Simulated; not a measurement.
An input meant for AlH2(nPr) (C₃H₉Al) (charge 0, singlet).

```yaml
crystal:
  periodic: [false, false, false]
  atoms:
    - {symbol: Al, position_ang: [1.159804, 1.955129, 0.790611]}
    - {symbol: H, position_ang: [2.754149, 1.977699, 0.818226]}
    - {symbol: H, position_ang: [0.377120, 3.342604, 0.714450]}
    - {symbol: C, position_ang: [0.175741, 0.251789, 0.773293]}
    - {symbol: C, position_ang: [-0.160679, -0.240311, -0.650717]}
    - {symbol: C, position_ang: [-0.928370, -1.560596, -0.666537]}
    - {symbol: H, position_ang: [-0.766879, 0.355841, 1.345182]}
    - {symbol: H, position_ang: [0.760792, -0.530676, 1.293843]}
    - {symbol: H, position_ang: [0.768436, -0.361373, -1.240289]}
    - {symbol: H, position_ang: [-0.754758, 0.525012, -1.186029]}
    - {symbol: H, position_ang: [-1.883376, -1.465446, -0.123586]}
    - {symbol: H, position_ang: [-1.154892, -1.891369, -1.693511]}
    - {symbol: H, position_ang: [-0.347087, -2.358293, -0.174946]}
basis:
  gaussian: {orbitals: aug-cc-pVDZ}
hamiltonian: {xc: {name: CCSD(T)}}
scf: {lower_state_search: off}
```

```sh
$ dft run in.yaml --threads 4 --pin off --events-out ev --progress --plain --max-ram 3916MiB
```

Shortened log:

```
Error: YAML parse error: error: line 19 column 19: hamiltonian.xc: no functional is named "CCSD(T)"; the names, which are not case-sensitive, are SVWN5, SPW92, PBE, PBE0, PBEsol, revPBE, revPBE0, RPBE, rPW86-PBE, HSE06, wPBEh, LC-wPBE, HISS, HF, BLYP, B3LYP, B3LYP5, BHLYP, CAM-B3LYP, r2SCAN, r2SCANh, r2SCAN0, r2SCAN50, B97, wB97, wB97X, wB97X-V, B97M-V, wB97M-V, B2PLYP, B2GP-PLYP, PBE0-DH, PBE-QIDH
17 | basis:
18 |   gaussian: {orbitals: aug-cc-pVDZ}
19 | hamiltonian: {xc: {name: CCSD(T)}}
20 | scf: {lower_state_search: off}
```

(1) What is wrong with this run?

## Answers

(1) The method's name isn't one that the program takes here. The program refused the input.

Cost: the calculation behind this (13 atoms in its input) lasted 0.05 s of wall time on 4 threads of Intel Xeon Platinum 8259CL. The host was shared, and the program was a development build.
